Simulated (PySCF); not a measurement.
# A survey of ³³S NMR shifts

- GFN2-xTB geometry
- PBE0/pcSseg-1 with gauge-including orbitals
- program: PySCF 2.14
- single conformer, no solvent, no relativistic terms, fast rotation and ring inversion assumed for equivalent nuclei

Shieldings were converted by a linear fit to measured shifts: ³³S (scatter 33.3 ppm rms vs sulfate, solution or neat liquid). Occasional misses reach two or three times the rms, and more in compound classes unlike the fitted ones.

Problem. Give the ³³S shifts of `CCc1ccc2scnc2c1`, `CO[C@@H](C)CS(=O)(=O)Cl`.

Solution. 
| compound | environment | δ (ppm) |
| --- | --- | --- |
| CCc1ccc2scnc2c1 | aromatic ring sulfur | -93 |
| CO[C@@H](C)CS(=O)(=O)Cl | sulfonyl sulfur | -11 |

Problem. Match the shifts 26, -94, -294 ppm to `CSc1cc(C)cc(C#N)c1`, `Cc1ccc2sc(C)nc2c1`, `CC[C@@H](F)[C@@](C)(F)S(=O)(=O)Cl`.

Solution. 26: CC[C@@H](F)[C@@](C)(F)S(=O)(=O)Cl (sulfonyl sulfur); -94: Cc1ccc2sc(C)nc2c1 (aromatic ring sulfur); -294: CSc1cc(C)cc(C#N)c1 (sulfide sulfur).

Time and hardware: 5 timed runs behind this (PBE0/pcSseg-1 NMR shielding; inputs of 18 to 20 atoms) took 46 to 65 s of wall time each (median 52 s), on one thread of Arm Neoverse V1 or Arm Neoverse V2 (where recorded). Some hosts were shared with other jobs.
